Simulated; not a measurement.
Species: Bh+. Configuration: [Rn] 5f14 6d4 7s2. All-electron calculation, scalar-relativistic Kohn-Sham, LDA (Slater exchange, Perdew-Wang correlation), spin-unpolarised, spherical densities, point nucleus. Program: a radial shooting solver on a logarithmic mesh with Libxc functionals.

Unscreened Slater integrals over Kohn-Sham orbitals (cm^-1).

| integral | value |
|---|---|
| F0(6d,6d) | 97157 |
| F2(6d,6d) | 50931 |
| F4(6d,6d) | 33713 |
| F0(6d,7s) | 82001 |
| G2(6d,7s) | 31200 |
| F0(6d,5f) | 123040 |
| F2(6d,5f) | 35111 |
| F4(6d,5f) | 17303 |
| G1(6d,5f) | 13532 |
| G3(6d,5f) | 11431 |
| G5(6d,5f) | 9001.8 |
| F0(6d,6p) | 114360 |
| F2(6d,6p) | 53802 |
| G1(6d,6p) | 58706 |
| G3(6d,6p) | 36753 |
| F0(7s,7s) | 73959 |
| F0(7s,5f) | 94178 |
| G3(7s,5f) | 4235.2 |
| F0(7s,6p) | 89900 |
| G1(7s,6p) | 10331 |
| F0(5f,5f) | 239320 |
| F2(5f,5f) | 120810 |
| F4(5f,5f) | 79950 |
| F6(5f,5f) | 59158 |
| F0(5f,6p) | 173830 |
| F2(5f,6p) | 71474 |
| G2(5f,6p) | 38183 |
| G4(5f,6p) | 29578 |
| F0(6p,6p) | 148970 |
| F2(6p,6p) | 81539 |

Derived for the open shells (J is the average intra-shell exchange parameter used in DFT+U). 6d: Racah B = F2/49 - 5 F4/441 = 657.2 cm^-1, C = 35 F4/441 = 2676 cm^-1, C/B = 4.07, F4/F2 = 0.662, J = (F2 + F4)/14 = 6046 cm^-1.

The run behind this needed 0.2 s (wall time) on one thread (processor not recorded).
